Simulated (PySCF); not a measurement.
NMR parameters of mer-W(AsH3)3(CO)3

mer-W(AsH3)3(CO)3, C3H9As3O3W, point group C1.

Bonds: W1-As2, W1-As6, W1-As10, W1-C14, W1-C16, W1-C18, C14-O15, C16-O17, C18-O19. As2 carries H3, H4, H5; As6 carries H7, H8, H9; As10 carries H11, H12, H13.

GIAO calculations in PySCF 2.14.0 with density-fitted response routines on the PBE0-D3(BJ)/def2-SVP structure: isolated species, scalar relativity only through the core potential, equivalent atoms averaged; basis pcSseg-1 (def2-TZVP on W).

(1) Give the isotropic shieldings (ppm) with PBE0, wB97X-D.

(2) And the chemical shifts, against references computed in the same way?

(3) Which part of the shielding of As2/As6 depends on the functional?

Answers

(1) 
| atoms | environment | PBE0 | wB97X-D |
| --- | --- | --- | --- |
| As2/As6 | arsenic bonded to W, 3 H | 1590 | 1577 |
| As10 | arsenic bonded to W, 3 H | 1622 | 1609 |
| O15 | oxygen bonded to C | -76.6 | -79.5 |
| O17/O19 | oxygen bonded to C | -67.7 | -69.2 |
| C14 | carbon bonded to O, W | -41.3 | -44.0 |
| C16/C18 | carbon bonded to O, W | -33.8 | -35.9 |
| H3/H4/H5/H7/H8/H9 | hydrogen on an arsenic bonded to W | 26.72 | 27.02 |
| H11/H12/H13 | hydrogen on an arsenic bonded to W | 27.38 | 27.64 |
| HOMO–LUMO gap (eV) | – | 4.48 | 7.61 |

(2) 
```csv
atoms,"nucleus, reference",PBE0,wB97X-D
As2/As6,"$^{75}$As, AsH3",320,319
As10,"$^{75}$As, AsH3",288,287
O15,"$^{17}$O, H2O",411.2,412.6
O17/O19,"$^{17}$O, H2O",402.2,402.4
C14,"$^{13}$C, TMS",225.7,228.6
C16/C18,"$^{13}$C, TMS",218.2,220.5
H3/H4/H5/H7/H8/H9,"$^{1}$H, TMS",4.54,4.36
H11/H12/H13,"$^{1}$H, TMS",3.89,3.74
```

(3) Diamagnetic: PBE0 2875, wB97X-D 2875 ppm; paramagnetic: PBE0 -1285, wB97X-D -1298 ppm. The diamagnetic part, set mainly by inner electrons, hardly moves; the paramagnetic part goes with low-lying magnetically allowed excitations and carries the spread.

W is described by an effective core potential, so it has no shielding of its own here; spin–orbit effects on the atoms bonded to it, which can be large, are absent, and the values of these neighbours are rough. Relativistic effects, spin–orbit coupling among them, are left out; they matter for As and for the light atoms bonded to it. Unscaled 17O shifts of doubly bonded oxygen tend to come out too high, by tens of ppm or more. Experimental scales use liquid or dissolved standards, which lie at an offset from isolated H2O (liquid H2O: subtract about 36 ppm).

Wall time of the runs with 19 atoms in the input: PBE0/pcSseg-1 W:def2-TZVP NMR shielding, 88 s; wB97X-D/pcSseg-1 W:def2-TZVP NMR shielding, 90 s. They ran on 2 threads of AMD EPYC 9R45. The times give a sense of scale, and aren't a controlled comparison. The hosts were shared, so the times are rough.
